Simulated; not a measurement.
CaCl (SMILES [Cl][Ca+]), charge +1, singlet, geometry from GFN2-xTB (such geometries of metal compounds can be far from the true shape).

The program was given this input:
Input:
```yaml
crystal:
  periodic: [false, false, false]
  atoms:
    - {symbol: Ca, position_ang: [-0.00000000, -0.00000000, -1.06248471]}
    - {symbol: Cl, position_ang: [0.00000000, 0.00000000, 1.24998201]}
basis:
  gaussian:
    orbitals: def2-TZVPD
hamiltonian:
  xc: pbe
total_charge: 1
```

### Question
What is the computed number of basis functions (PBE/def2-TZVPD run with an electronic-structure code)?

### Answer
82

### Question
Give the total energy at the level PBE/def2-TZVPD.

### Answer
-1137.233287 Ha
